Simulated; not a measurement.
Ideal-gas functions of AlGeH4NO (`[NH2][GeH]1[O][AlH]1`) at 400 K and 1 bar, from a frequency run at PBE0-D4/def2-TZVP.

Molar mass 133.63 g/mol, point group C1 (symmetry number 1), electronic degeneracy 1, moments of inertia 50.751, 211.219, 212.074 u Å². Harmonic wavenumbers (cm⁻¹, unscaled): 144, 195, 261, 369, 391, 422, 431, 599, 618, 699, 729, 867, 908, 1570, 1949, 2114, 3576, 3683.

Use S(trans) = R[1.5 ln M + 2.5 ln T − 1.1517]; rotational temperatures θ = 24.2544 K / I; S(rot) = R[ln(√π/σ · √(T³/θAθBθC)) + 1.5]; for each mode x = 1.438777 ν̃/T, S = R[x/(eˣ − 1) − ln(1 − e⁻ˣ)] and H = RT x/(eˣ − 1); 1 cm⁻¹ = 0.0119627 kJ/mol; R = 8.31446 J/(mol·K).

Q: By hand: the entropy, in J/(mol·K).

A: Translation 176.0. Rotation: θ = 0.4779, 0.1148, 0.1144 K, giving 113.0. Vibration, mode by mode: 13.88, 11.43, 9.14, 6.55, 6.13, 5.60, 5.45, 3.37, 3.20, 2.54, 2.33, 1.58, 1.40, 0.20, 0.06, 0.04, 0.00, 0.00, in all 72.9. Electronic 0.0. Sum 361.9 J/(mol·K).

Q: By hand: H − E and G − E in kJ/mol, counted from the electronic energy.

A: Zero-point energy ½ × 19525 × 0.0119627 = 116.8; thermal vibration 17.0; translation, rotation and pV give 4 RT = 13.3. H − E = 147.1 kJ/mol, and G − E = 147.1 − 400 × 361.9/1000 = 2.3 kJ/mol.

Vibration gives 20 % of the entropy, 13.9 J/(mol·K) of it from the mode under 150 cm⁻¹: soft modes count most, and the harmonic formula is weakest for them. The sum counts one conformer and one mirror image; others add a mixing term.

Wall times of runs on this molecule (8 atoms): PBE0-D4/def2-TZVP relaxation, 53 s; PBE0-D4/def2-TZVP vibrational analysis, 2.9 min. They ran on 2 threads of Arm Neoverse V1. The hosts were shared with other jobs. The program was a development build.
